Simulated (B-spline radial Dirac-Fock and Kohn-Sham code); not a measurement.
## Form factor and incoherent scattering function of Bk³³⁺

System: the Bk³³⁺ ion in the configuration [Kr] 4d10 4f14 5s2 5p2.

The computed values come from a radial atomic solver: relativistic Hartree-Fock (Dirac-Fock) wave functions, averaged over the configuration. f₀ is the Fourier transform of the spherical electron density, S the Waller-Hartree incoherent function, and s = sin θ/λ.

| s (Å⁻¹) | f₀ | S |
| --- | --- | --- |
| 0 | 64.000 | 0.000 |
| 0.04 | 63.935 | 0.056 |
| 0.06 | 63.854 | 0.126 |
| 0.07 | 63.801 | 0.171 |
| 0.09 | 63.672 | 0.282 |
| 0.11 | 63.510 | 0.419 |
| 0.13 | 63.318 | 0.582 |
| 0.17 | 62.842 | 0.981 |
| 0.21 | 62.248 | 1.471 |
| 0.26 | 61.349 | 2.196 |
| 0.32 | 60.062 | 3.202 |
| 0.39 | 58.307 | 4.518 |
| 0.49 | 55.424 | 6.557 |
| 0.61 | 51.572 | 9.090 |
| 0.76 | 46.508 | 12.199 |
| 0.94 | 40.566 | 15.719 |
| 1.17 | 33.793 | 19.839 |
| 1.46 | 26.993 | 24.436 |
| 1.82 | 21.103 | 29.345 |
| 2.26 | 16.772 | 34.562 |
| 2.81 | 13.794 | 40.128 |
| 3.49 | 11.299 | 45.287 |

f₀ starts at the number of electrons, 64, and has fallen to half at s ≈ 1.25 Å⁻¹. The sum of ⟨r²⟩ over the electrons is 5.528 bohr².
